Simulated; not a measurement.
Molecular dynamics of BClFH2N

Input:

```yaml
crystal:
  periodic: [false, false, false]
  atoms:
    - { symbol: B, position_ang: [-0.071131, 0.038499, -0.017536] }
    - { symbol: Cl, position_ang: [-0.014292, -0.433684, 1.703081] }
    - { symbol: F, position_ang: [1.064131, 0.430241, -0.613519] }
    - { symbol: "N", position_ang: [-1.281142, -0.00252, -0.722573] }
    - { symbol: H, position_ang: [-2.158015, -0.293893, -0.301251] }
    - { symbol: H, position_ang: [-1.341352, 0.261358, -1.703201] }
basis:
  gaussian: { orbitals: "6-31G*" }
hamiltonian:
  xc: pbe
  dispersion: d4
md:
  timestep: 1.0
  n_steps: 250
  ensemble: nvt_langevin
  temperature: 3000.0
  initial_velocities: maxwell_boltzmann
  seed: 403338
  friction: 0.02
```

Run as:

```bash
$ dft run input.yaml --threads 1 --pin off --max-ram 2048MiB --backend cpu --events-out ev --progress --plain --runs-dir out
```

It starts from a relaxed structure.

Output, in part (step lines, the closing report, with atoms numbered from 0):

```
md step     0: t =     0.00 fs  T =  2500.0 K  F+E_penalty+E_count = -17431.27617834 eV  E_kin = 1.938900 eV  (25 SCF iters)
[... lines left out ...]
Total energy: -17428.70675007 eV, -640.4931594634 hartree
Atom 0 at    -0.154466     0.345946     0.407336 Å, force     1.063373    -0.946068    -0.824926 eV/Å
Atom 1 at    -0.474835    -0.191034     2.175277 Å, force     0.079603     0.814110    -2.188506 eV/Å
Atom 2 at     1.307934     0.460621     0.138456 Å, force    -4.392514    -0.166351     0.382133 eV/Å
Atom 3 at    -1.306420     0.330804    -0.885671 Å, force     6.481019     1.563407     1.424789 eV/Å
Atom 4 at    -1.630117     1.330067    -0.904812 Å, force    -0.363712    -0.423355     0.300745 eV/Å
Atom 5 at    -0.349117     0.525165    -1.538265 Å, force    -2.867769    -0.841743     0.905766 eV/Å
Dipole moment:    -0.018531     0.369358    -0.253807 e Å
```

The steps, from the saved trajectory:

```json
{"time (fs)": "0", "T (K)": "2500", "potential energy less start (eV)": "0.000"}
{"time (fs)": "8", "T (K)": "1644", "potential energy less start (eV)": "0.695"}
{"time (fs)": "16", "T (K)": "1036", "potential energy less start (eV)": "1.176"}
{"time (fs)": "24", "T (K)": "1769", "potential energy less start (eV)": "1.096"}
{"time (fs)": "32", "T (K)": "2181", "potential energy less start (eV)": "0.825"}
{"time (fs)": "40", "T (K)": "2146", "potential energy less start (eV)": "0.550"}
{"time (fs)": "48", "T (K)": "2224", "potential energy less start (eV)": "0.575"}
{"time (fs)": "56", "T (K)": "2049", "potential energy less start (eV)": "1.308"}
{"time (fs)": "64", "T (K)": "2817", "potential energy less start (eV)": "1.157"}
{"time (fs)": "72", "T (K)": "1895", "potential energy less start (eV)": "1.284"}
{"time (fs)": "80", "T (K)": "2635", "potential energy less start (eV)": "0.511"}
{"time (fs)": "88", "T (K)": "1500", "potential energy less start (eV)": "1.232"}
{"time (fs)": "96", "T (K)": "2480", "potential energy less start (eV)": "0.821"}
{"time (fs)": "104", "T (K)": "2061", "potential energy less start (eV)": "1.736"}
{"time (fs)": "112", "T (K)": "1801", "potential energy less start (eV)": "1.283"}
{"time (fs)": "120", "T (K)": "1338", "potential energy less start (eV)": "1.896"}
{"time (fs)": "128", "T (K)": "3050", "potential energy less start (eV)": "1.021"}
{"time (fs)": "136", "T (K)": "2899", "potential energy less start (eV)": "1.530"}
{"time (fs)": "144", "T (K)": "4063", "potential energy less start (eV)": "0.719"}
{"time (fs)": "152", "T (K)": "1316", "potential energy less start (eV)": "2.327"}
{"time (fs)": "160", "T (K)": "3532", "potential energy less start (eV)": "1.377"}
{"time (fs)": "168", "T (K)": "3139", "potential energy less start (eV)": "1.287"}
{"time (fs)": "176", "T (K)": "1772", "potential energy less start (eV)": "1.146"}
{"time (fs)": "184", "T (K)": "1843", "potential energy less start (eV)": "1.390"}
{"time (fs)": "192", "T (K)": "2830", "potential energy less start (eV)": "1.021"}
{"time (fs)": "200", "T (K)": "1386", "potential energy less start (eV)": "1.788"}
{"time (fs)": "208", "T (K)": "1434", "potential energy less start (eV)": "2.153"}
{"time (fs)": "216", "T (K)": "3759", "potential energy less start (eV)": "1.190"}
{"time (fs)": "224", "T (K)": "2294", "potential energy less start (eV)": "2.312"}
{"time (fs)": "232", "T (K)": "4079", "potential energy less start (eV)": "1.740"}
{"time (fs)": "240", "T (K)": "3470", "potential energy less start (eV)": "1.928"}
{"time (fs)": "248", "T (K)": "3588", "potential energy less start (eV)": "2.748"}
```

All steps were run. A run of 0.25 ps of so small a system gives no equilibrium averages.

The same pairs are bonded in the first frame and the last. Pairs count as bonded within 1.25 times the sum of covalent radii (0.12 Å more for H–H).

Last frame:

```xyz
6
Properties=species:S:1:pos:R:3
B -0.154 0.346 0.407
Cl -0.475 -0.191 2.175
F 1.308 0.461 0.139
N -1.306 0.331 -0.886
H -1.630 1.330 -0.905
H -0.349 0.525 -1.538
```

Run time: 4.9 min on 1 thread of Intel(R) Xeon(R) Platinum 8375C CPU @ 2.90GHz (Ice Lake), with other jobs on the host, peak memory 0.13 GiB.
